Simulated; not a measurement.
Born–Oppenheimer molecular dynamics of BClFH2N (6 atoms, charge 0, multiplicity 1). It starts from a relaxed structure.

Method: RKS CAM-B3LYP/STO-3G.

```yaml
ensemble: NVT, Nosé–Hoover chain
time_step: 0.25 fs
steps_asked: 250
set_temperature: 1500 K
thermostat: time constant 100 fs, chain length 3 (defaults)
seed: 995802
```

First frame:

```xyz
6
Properties=species:S:1:pos:R:3
B 0.021 0.015 0.061
N -0.007 0.000 1.458
H -0.883 -0.085 1.999
H 0.841 0.072 2.046
F 1.129 0.121 -0.635
Cl -1.570 -0.123 -0.809
```

Question: What does the run give?

Answer: All steps were run.

```json
{"steps done": "250", "time covered": "62.5 fs", "mean temperature over the second half": "857 K", "spread of the potential energy over the second half": "23.4 meV per atom", "mean potential energy of the second half above the start": "63.5 meV per atom"}
```

The conserved energy stayed within 0.43 meV per atom of its start (net change 0.017 meV per atom), so the integration is sound. The mean temperature of the second half is 43 % below the set value. A run of 0.062 ps of so small a system gives no equilibrium averages. Limits of this set-up: minimal basis.

Question: What happens to the structure?

Answer: The same pairs are bonded in the first frame and the last. Pairs count as bonded within 1.25 times the sum of covalent radii (0.12 Å more for H–H). Another seed would give other details.

Question: How do temperature and energy run in time?

Answer: 
```csv
time (fs),T (K),potential energy less start (eV),conserved less start (meV/atom)
0,1500,0.000,0.00
2,929,0.297,0.31
4,1093,0.212,0.17
6,940,0.291,0.16
8,807,0.360,0.17
10,778,0.376,0.17
12,407,0.569,0.31
14,782,0.374,0.01
16,165,0.696,0.40
18,592,0.473,0.02
20,131,0.714,0.32
22,492,0.527,0.18
24,637,0.454,0.15
26,748,0.398,0.16
28,831,0.358,0.17
30,555,0.504,0.32
32,1138,0.204,0.02
34,776,0.397,0.41
36,1357,0.098,0.01
38,864,0.360,0.32
40,1166,0.206,0.16
42,986,0.305,0.18
44,885,0.360,0.16
46,855,0.381,0.19
48,574,0.530,0.33
50,1060,0.281,0.01
52,489,0.583,0.42
54,952,0.345,0.02
56,352,0.661,0.35
58,717,0.475,0.18
60,769,0.453,0.18
62,859,0.411,0.15
```

Time of the run: 3.8 min on 1 thread of Arm Neoverse V2, with other jobs on the host, peak memory 0.081 GiB.
